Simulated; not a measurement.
Values are calculated unless marked as measured or tabulated.
Species: Bh III. Configuration: [Rn] 5f14 6d4 7s1 (the NIST ground configuration).

Code: a radial shooting solver on a logarithmic mesh with Libxc functionals. Model: scalar-relativistic Kohn-Sham, LDA (Slater exchange, Perdew-Wang correlation), spin-polarised, spherical densities, finite nucleus; open shells are filled with parallel spins first (spin-orbit coupling, left out, can overturn this in heavy ions); Fermi nuclear charge, rms radius 5.97 fm (estimated from 0.836 A^(1/3) + 0.57 fm).

Energy parts (Ry):
part                        energy
total                  -82918.6686
kinetic                105707.5148
electron-nucleus      -217274.1146
Hartree                 29858.7625
exchange-correlation    -1210.8313

Orbitals (lengths in bohr, moments of r in powers of bohr; <r^-3> diverges for s and p1/2):
orbital,occ.,eigenvalue (Ry),<r^-3>,<r^4>,<1/r>
1s up,1,-12477.22,-,8.325e-08,166.7
1s down,1,-12477.22,-,8.325e-08,166.7
2s up,1,-2485.135,-,0.00001046,39.38
2s down,1,-2485.126,-,0.00001046,39.38
2p up,3,-1927.463,93170,0.00001161,29.46
2p down,3,-1927.455,93170,0.00001161,29.46
3s up,1,-657.9675,-,0.0003698,14.20
3s down,1,-657.9636,-,0.0003698,14.20
3p up,3,-508.0643,24030,0.0005124,11.50
3p down,3,-508.0604,24030,0.0005124,11.50
3d up,5,-407.7172,2256,0.0004076,10.43
3d down,5,-407.7113,2256,0.0004076,10.43
4s up,1,-183.4898,-,0.006990,6.227
4s down,1,-183.4827,-,0.006989,6.227
4p up,3,-134.8670,6826,0.01079,5.188
4p down,3,-134.8599,6825,0.01079,5.188
4d up,5,-96.66063,600.2,0.01314,4.660
4d down,5,-96.65258,600.2,0.01314,4.660
4f up,7,-59.79942,140.4,0.01241,4.312
4f down,7,-59.79189,140.4,0.01240,4.313
5s up,1,-46.06871,-,0.1054,2.932
5s down,1,-46.05365,-,0.1054,2.932
5p up,3,-30.06790,1883,0.1873,2.437
5p down,3,-30.05334,1882,0.1871,2.437
5d up,5,-16.48518,142.7,0.3386,2.065
5d down,5,-16.46825,142.8,0.3372,2.066
5f up,7,-4.06054,21.51,1.216,1.573
5f down,7,-4.02036,21.73,1.158,1.581
6s up,1,-8.59805,-,2.174,1.280
6s down,1,-8.52231,-,2.121,1.287
6p up,3,-4.65596,323.3,5.768,0.9806
6p down,3,-4.51757,333.3,5.532,0.9923
6d up,4,-1.68583,12.75,31.59,0.6466
6d down,0,-1.48003,13.14,33.83,0.6501
6f up,0,-0.35962,0.1969,1765,0.2299
6f down,0,-0.31172,0.07690,3596,0.1852
7s up,1,-1.77139,-,73.81,0.4971
7s down,0,-1.56772,-,84.71,0.4840
7p up,0,-1.05826,44.20,229.9,0.3716
7p down,0,-0.92481,35.55,300.9,0.3456

The highest occupied level is 6d up at -22.937 eV. The spin density at the nucleus is 1043 e/bohr^3 (1s 2, 2s -4, 3s 2, 4s 2, 5s 0, 6s -108, 7s 1149).

The calculation behind this took 0.46 s (wall time) on one thread (processor not recorded).
